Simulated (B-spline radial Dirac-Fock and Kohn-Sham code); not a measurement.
# Atomic mendelevium: differential elastic cross section for electrons at 91 eV

The computed values come from a B-spline atomic structure program: relativistic (Dirac) partial waves in the static field of the Dirac-Fock atom with Furness-McCarthy exchange, without polarisation or absorption potentials. Below a few hundred eV the neglected polarisation potential matters, most of all at small angles.

Input of the calculation (task.json; shells as n, l, electrons):

```json
{"items": [{
  "Z": 101,
  "q": 0,
  "cfg": [[1, 0, 2], [2, 0, 2], [2, 1, 6], [3, 0, 2], [3, 1, 6], [3, 2, 10], [4, 0, 2], [4, 1, 6], [4, 2, 10], [4, 3, 14], [5, 0, 2], [5, 1, 6], [5, 2, 10], [5, 3, 13], [6, 0, 2], [6, 1, 6], [7, 0, 2]],
  "A": 258,
  "rrms": 5.8921,
  "do": "elastic",
  "energies": [[91.0, 0]],
  "theta": [0, 0.5, 1, 2, 4, 8, 12, 16, 24, 32, 45, 60, 75, 90, 105, 120, 135, 150, 165, 180]
}]}
```

Run with: `python xray2_run.py task.json out`

| θ (°) | dσ/dΩ (Å²/sr) | Sherman function |
| --- | --- | --- |
| 0 | 45.4 | 0.000 |
| 0.5 | 45.3 | 0.001 |
| 1 | 45.1 | 0.001 |
| 2 | 44.2 | 0.002 |
| 4 | 40.8 | 0.004 |
| 8 | 30.1 | 0.010 |
| 12 | 18.8 | 0.018 |
| 16 | 10.3 | 0.029 |
| 24 | 2.23 | 0.065 |
| 32 | 0.246 | 0.018 |
| 45 | 0.174 | -0.463 |
| 60 | 0.0918 | -0.338 |
| 75 | 0.0302 | 0.914 |
| 90 | 0.0374 | 0.397 |
| 105 | 0.0588 | -0.571 |
| 120 | 0.333 | -0.120 |
| 135 | 0.231 | -0.034 |
| 150 | 0.0255 | 0.108 |
| 165 | 0.818 | -0.008 |
| 180 | 1.54 | 0.000 |

Task: What integrated cross sections go with this distribution?

Result: The total elastic cross section is 9.28 Å², the first transport cross section 2.57 Å² and the second, weighted with (3/2) sin²θ, 2.00 Å². The mean deflection is ⟨1 − cos θ⟩ = 0.277, and 14 % of the collisions scatter beyond 90°.

On this grid of angles the cross section has minima near 75°, 150°, from interference among the few low partial waves with large phase shifts.
